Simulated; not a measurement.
Reaction (substitution at a C–Ga bond): `C=[C](N)[GaH][F]` + HBr → `C=C(N)Br` + `[F][GaH2]`

Program: an electronic-structure code. Geometries: PBE0-D4/def2-TZVP. ΔE: electronic, gas phase. CBS: MP2 limit from def2 TZ/QZ plus the TZ coupled-cluster correction, frozen cores. Functionals use def2-TZVPP. B3LYP here is the variant with VWN-RPA as its local correlation; programs differ in this. HSE06 is defined as in plane-wave codes. For Br, Ga outer-core shells are correlated without core-valence functions, which leaves a few kJ/mol of doubt a bond. Scalar relativity is left out up to krypton. One conformer a species, not always the lowest.

```csv
level,ΔE (kcal/mol),difference from CCSD(T)/CBS
LDA (SPW92),12.7,-1.6
PBE-D4,12.5,-1.8
revPBE-D4,12.0,-2.3
BLYP-D4,12.9,-1.4
r2SCAN-D4,12.6,-1.7
B97M-V,10.4,-3.9
PBE0-D4,12.8,-1.5
B3LYP-D4,13.2,-1.1
r2SCANh-D4,12.8,-1.5
r2SCAN0-D4,13.0,-1.3
HSE06-D4,12.8,-1.5
CAM-B3LYP-D4,13.3,-1.0
ωB97X-V,12.4,-1.9
ωB97M-V,12.8,-1.5
B2PLYP,12.9,-1.4
PBE-QIDH,12.8,-1.5
PBE,12.1,-2.2
revPBE,11.8,-2.5
BLYP,12.3,-2.0
r2SCAN,12.5,-1.8
PBE0,12.5,-1.8
r2SCANh,12.6,-1.7
HSE06,12.4,-1.9
BHLYP,13.0,-1.3
LC-ωPBE,12.9,-1.4
RPA@PBE/def2-TZVPP,13.0,-1.3
HF/def2-SVP,14.0,-0.3
MP2/def2-SVP,14.0,-0.3
CCSD/def2-SVP,14.5,0.2
CCSD(T)/def2-SVP,14.4,0.1
HF/def2-TZVPP,12.5,-1.8
MP2/def2-TZVPP,12.9,-1.4
SCS-MP2/def2-TZVPP,12.3,-2.0
CCSD(T)/def2-TZVPP,13.5,-0.8
HF/def2-QZVPP,12.3,-2.0
MP2/def2-QZVPP,13.2,-1.1
SCS-MP2/def2-QZVPP,12.6,-1.7
HF/CBS(def2),12.3,-2.0
MP2/CBS(def2),13.6,-0.7
CCSD/CBS(def2),14.3,0.0
CCSD(T)/CBS,14.3,0
```

(1) What do rigid-rotor, harmonic-oscillator terms from PBE0-D4/def2-TZVP frequencies (298.15 K, 1 bar) make of the CCSD(T)/CBS value? (Best estimate.)

Largest T1 diagnostic among the species: 0.014.

Answers

(1) The calculation gave: ΔZPE = +0.4 kcal/mol, ΔH = +13.8 kcal/mol, ΔS = 7 J/(mol·K), ΔG = +13.3 kcal/mol.

Leaving LDA and LC-ωPBE aside and taking each functional with its dispersion term where it has one, the values, not all of them listed here, spread over 3.2 kcal/mol, from B97M-V to BHLYP-D4.

CCSD(T)/CBS has its own doubt, a few kJ/mol and more with outer-core shells, so smaller differences from it don't rank the levels.

Wall-clock times of runs on species here (2 to 10 atoms): revPBE-D4/def2-TZVPP single point (4 runs), 0.59 to 2.8 s each; PBE0-D4/def2-TZVPP single point (4 runs), 0.5 to 4 s each; r2SCAN-D4/def2-TZVPP single point (4 runs), 1.1 to 7.5 s each; CCSD(T)/def2-SVP single point (4 runs), 0.45 to 8 s each; wB97M-V/def2-TZVPP single point (4 runs), 1.5 to 17 s each; CCSD(T)/def2-TZVPP single point (4 runs), 0.89 s to 3.1 min each. They ran on 2 to 4 threads of various AMD EPYC and Arm Neoverse processors (where recorded). Some hosts were shared, so the times are rough. The program was a development build.
